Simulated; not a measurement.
Results of a calculation; reference values are marked as such.
Trend from Tl2+ to U2+: ionisation energy by Delta-SCF between NIST ground configurations, and size. Level of theory: scalar-relativistic Kohn-Sham, BLYP, spin-unpolarised, spherical densities, finite nucleus; Fermi nuclear charge, rms radius of each element as measured or else 0.836 A^(1/3) + 0.57 fm (a radial shooting solver on a logarithmic mesh with Libxc functionals).

species       configuration  configuration of the ion  IE (eV)  NIST (eV)       kind  r at 0.001 e/bohr^3 (bohr)
Tl2+     [Xe] 4f14 5d10 6s1            [Xe] 4f14 5d10   30.256     29.852       exp.                        3.62
Pb2+                   [Hg]        [Xe] 4f14 5d10 6s1   32.450     31.937       exp.                        3.69
Bi2+               [Hg] 6p1                      [Hg]   23.420     25.571       exp.                        3.94
Po2+               [Hg] 6p2                  [Hg] 6p1   25.500         27  semi-emp.                        4.03
At2+               [Hg] 6p3                  [Hg] 6p2   27.549      26.58  semi-emp.                        4.05
Rn2+               [Hg] 6p4                  [Hg] 6p3   29.575         29  semi-emp.                        4.03
Fr2+               [Hg] 6p5                  [Hg] 6p4   31.586         34  semi-emp.                        3.99
Ra2+                   [Rn]                  [Hg] 6p5   33.587         31     theory                        3.94
Ac2+               [Rn] 7s1                      [Rn]   17.629      17.44  semi-emp.                        4.53
Th2+           [Rn] 5f1 6d1                  [Rn] 5f1   17.506      18.32  semi-emp.                        4.16
Pa2+           [Rn] 5f2 6d1                  [Rn] 5f2   17.853       18.6  semi-emp.                        4.12
U2+                [Rn] 5f4                  [Rn] 5f3   19.247       19.8       exp.                        3.87

Reference values: NIST Atomic Spectra Database (exp. = measured, semi-emp. = semi-empirical, theory = theoretical value adopted there). Spin polarisation and multiplet splitting are left out, so open shells lie too high by an amount that depends on their filling. Spin-orbit splitting is averaged out at the scalar-relativistic level.

Beside tabulated values, note that spin-unpolarised runs miss the spin-polarisation part of the exchange energy of open shells, and scalar-relativistic runs lack spin-orbit coupling.

Run times: 24 timed runs behind this took 0.11 to 0.16 s of wall time each (median 0.14 s), on one thread (processor not recorded).
